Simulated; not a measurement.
All-electron atom: Yb IV in [Kr] 4d10 4f13 5p6 5d2 (not the ground configuration). Calculated with a radial shooting solver on a logarithmic mesh with Libxc functionals: scalar-relativistic Kohn-Sham, BLYP, spin-unpolarised, spherical densities, finite nucleus; Fermi nuclear charge, rms radius 5.3108 fm.

Local quantities along the radius. ELF = 1/(1 + alpha^2) is the electron localisation function; alpha = (tau - tau_W)/tau_unif compares the Pauli kinetic energy density with that of the uniform gas; s = |grad rho|/(2 (3 pi^2)^(1/3) rho^(4/3)) is the reduced gradient. tau is taken from the large components.

r (bohr),ELF,alpha,s
0.001132,0.999,0.02409,0.8147
0.001318,0.999,0.02479,0.7597
0.001535,0.999,0.02574,0.7131
0.001786,0.999,0.02699,0.6742
0.00208,0.999,0.02862,0.6422
0.002421,0.999,0.03073,0.6165
0.002819,0.999,0.03346,0.5966
0.003281,0.999,0.03701,0.5823
0.00382,0.998,0.04168,0.5732
0.004447,0.998,0.04789,0.5693
0.005177,0.997,0.05630,0.5705
0.006027,0.995,0.06791,0.5769
0.007016,0.993,0.08430,0.5888
0.008234,0.988,0.1096,0.6071
0.009585,0.979,0.1457,0.6300
0.01116,0.961,0.2011,0.6574
0.01299,0.924,0.2877,0.6870
0.01512,0.848,0.4237,0.7132
0.01761,0.715,0.6310,0.7252
0.0205,0.543,0.9173,0.7056
0.02386,0.398,1.229,0.6361
0.02778,0.332,1.417,0.5178
0.03234,0.355,1.349,0.3891
0.03765,0.457,1.091,0.3028
0.04383,0.596,0.8228,0.2812
0.05102,0.703,0.6496,0.3114
0.0594,0.742,0.5890,0.3713
0.06915,0.704,0.6480,0.4393
0.0805,0.578,0.8545,0.4855
0.09371,0.415,1.188,0.4623
0.1091,0.343,1.384,0.3493
0.127,0.418,1.181,0.2359
0.1479,0.585,0.8419,0.2205
0.1721,0.708,0.6416,0.2932
0.2004,0.720,0.6231,0.4110
0.2333,0.584,0.8445,0.5284
0.2716,0.335,1.409,0.5328
0.3162,0.253,1.716,0.3235
0.3681,0.417,1.183,0.1615
0.4285,0.638,0.7526,0.1964
0.4988,0.718,0.6273,0.3107
0.5807,0.679,0.6869,0.4421
0.676,0.545,0.9145,0.5651
0.787,0.372,1.299,0.6329
0.9162,0.284,1.586,0.6028
1.075,0.322,1.451,0.5444
1.252,0.421,1.174,0.5759
1.457,0.476,1.050,0.7048
1.696,0.433,1.143,0.9148
1.975,0.306,1.507,1.210
2.299,0.160,2.288,1.611
2.676,0.067,3.740,2.173
3.116,0.025,6.269,3.030
3.627,0.008,10.89,4.517
4.223,0.002,20.96,7.395
4.916,0.000,47.96,13.39
5.723,0.000,137.0,27.02
6.662,0.000,507.5,61.78

On this mesh the ELF has minima near r = 0.028, 0.11, 0.32, 0.92 bohr, which separate the shells, and maxima near 0.059 (0.74), 0.20 (0.72), 0.50 (0.72), 1.5 (0.48).

Timing: the calculation behind this took 0.17 s of wall time on one thread (processor not recorded).
